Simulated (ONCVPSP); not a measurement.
plutonium: one change to an ONCV potential, before and after

- Element: Pu (Z = 94)
- Generator: ONCVPSP 4.0.1
- Type: optimised norm-conserving Vanderbilt (ONCV)
- Functional: PBE
- Relativity: scalar-relativistic
- Frozen core: [Xe] 4f14 5d10
- Valence charge: 16
- Reference configuration: 5f6 6s2 6p6 7s1 (charge +1)
- Partial waves: 6s+7s: rc 2.35 bohr, ncon 4, nbas 8, qcut 6.6 1/bohr, 2 projectors; 6p: rc 1.70 bohr, ncon 4, nbas 7, qcut 4.3 1/bohr, 2 projectors, debl 3.1 Ha; d scattering state at 0.07 Ha: rc 2.05 bohr, ncon 4, nbas 7, qcut 5.3 1/bohr, 3 projectors, debl 2.2 Ha; 5f: rc 1.90 bohr, ncon 4, nbas 9, qcut 10.1 1/bohr, 1 projector
- Local potential: polynomial inside 1.10 bohr (lpopt 5, dvloc0 0 Ha)
- Core correction: none

In the d channel the program set the typed energies aside and used 0.050, 2.250, 4.450 Ha.

Change: local potential polynomial inside 1.20 bohr (lpopt 5, dvloc0 0 Ha).

Cutoffs: the cutoffs (Ha) at which the residual kinetic energy of the hardest occupied pseudo-wave falls to 1 and 0.1 mHa per electron; they do not see the model core or the augmentation charge, which bear on the density cutoff. Errors are all-electron minus pseudo energies relative to the spin-unpolarised reference configuration.

Task: How do hardness, ghosts and transferability respond?

Result: The potential gets neither clearly harder nor softer (41 Ha and 50 Ha → 41 Ha and 50 Ha); the bound ghosts move from p, s to s; the lowest positive-energy flag moves from d at 142.1 eV to p at 36.0 eV; of the 4 tests that both files solve, the error grows in 1 and shrinks in 0 by more than 15 % and 0.3 meV (median size 6.1 → 6.1 meV). In the separable form a ghost depends on how the local part lies against the semilocal potential of the channel, so the choice of the local part can create or remove one.

```tsv
quantity	base	changed
cutoff, loose	41 Ha	41 Ha
cutoff, tight	50 Ha	50 Ha
bound ghosts	s, p	s
GHOST(+) flags under 300 eV	d at 142.1 eV	p at 36.0 eV, d at 165.0 eV
error for 5f6 6s2 6p6 7s2, meV [ΔE -6.33 eV]	+4.8	+4.8
error for 5f6 6s2 6p6 7s0, meV [ΔE 11.72 eV]	-7.3	-7.3
error for 5f5 6s2 6p6 7s0, meV [ΔE 33.38 eV]	+39	+37
error for 5f6 6s2 6p6 7s1 7p1, meV [ΔE -3.32 eV]	+1.3	+3.5
s: phases at 2.38 bohr within 0.05 rad from the reference energy up to (Ha; the scan ends near 5)	4.5	4.7
p: phases at 1.72 bohr within 0.05 rad from the reference energy up to (Ha; the scan ends near 5)	to the end of the scan	to the end of the scan
d: phases at 2.09 bohr within 0.05 rad from the reference energy up to (Ha; the scan ends near 5)	5.0	to the end of the scan
f: phases at 1.93 bohr within 0.05 rad from the reference energy up to (Ha; the scan ends near 5)	1.3	1.3
```

 A true bound ghost makes a file unfit for plane-wave use even where its test errors are small: the radial tests pick states by their node count and pass the ghost by.

The phases are scanned on a grid, which can step over a narrow ghost, so a range of agreement may be shorter than given.

Of two timed runs behind this, the shorter needed 8.3 s of wall time and the longer 8.4 s, on one thread (processor not recorded).
